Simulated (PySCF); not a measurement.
## Calculated NMR parameters of CP(C)C/P=C/F

* Formula: C4H9FP2
* SMILES: CP(C)C/P=C/F
* Point group of the computed structure: C1
* Carbon signals: 3
* Proton signals: 3

Bonds (- single, = double, # triple, : aromatic): C1-P2, P2-C3, P2-C4, C4-P5, P5=C6, C6-F7. C1 carries H8, H9, H10; C3 carries H11, H12, H13; C4 carries H14, H15; C6 carries H16. Stereochemistry as in CP(C)C/P=C/F.

All values are calculated (PySCF 2.14): GFN2-xTB structure, shieldings: GIAO PBE0/pcSseg-1. Non-relativistic Hamiltonian, averaged over atoms made equivalent by symmetry, fast rotation or ring inversion, in vacuum, a single conformation.

Chemical shifts δ = σref − σ; TMS for ¹H (σ = 31.72 ppm) and ¹³C (σ = 186.93 ppm); ¹⁹F (σ = 170.95 ppm) against CFCl3; ³¹P (σ = 318.38 ppm) against H3PO4, all at this level.

```tsv
carbon	δC, type	δH (multiplicity)	HMBC from (2–3 bonds)	span of the C tensor (ppm)
C1/C3	19.3, CH3	1.15 (m)	H14/H15, H8/H9/H10/H11/H12/H13	35
C4	27.3, CH2	1.75 (m)	H16, H8/H9/H10/H11/H12/H13	32
C6	231.3, CH	9.85 (m)	H14/H15	307
```

Other nuclei:
```tsv
atoms	nucleus	environment	δ (ppm)	σ (ppm)
F7	¹⁹F	fluorine bonded to C	-50.0	220.9
P5	³¹P	phosphorus bonded to 2 C	188.8	129.5
P2	³¹P	phosphorus bonded to 3 C	-43.7	362.0
```

- δC 231.3: carbon double-bonded to a heavier main-group atom.
- δC 19.3: methyl carbon bonded to P.
- δH 9.85: hydrogen on a carbon double-bonded to a heavier main-group atom.
- δH 1.75: hydrogen on an sp3 CH2 bonded to 2 P.
- δH 1.15: hydrogen on a methyl carbon bonded to P.

Splittings by ¹⁹F and ³¹P in the carbon and heteronuclear signals aren't shown, as no couplings were computed. Shifts are as computed. Against solution values, carbons near 30 ppm lie about +3 ppm off and those near 130 ppm about +5 ppm. Of 1211 compounds with measured shifts, 218 miss one by over three times the rms of a fit or turn the order of signals round; such compounds aren't used in these exercises. Unscaled 19F shifts against computed CFCl3 carry errors that often reach 10 to 50 ppm. Experimental scales use liquid or dissolved standards, which lie at an offset from isolated H3PO4. No couplings were computed; multiplicities are counted from neighbouring protons, with m where these are inequivalent, close in shift, in a saturated or five-membered ring or joined by F or P, and br s for small geminal =CH2 splittings.

Run time: the PBE0/pcSseg-1 NMR shielding run behind this (16 atoms in its input) took 17 s of wall time on one thread of AMD EPYC 9R14, with a peak memory of 0.82 GiB. The host was shared with other jobs.
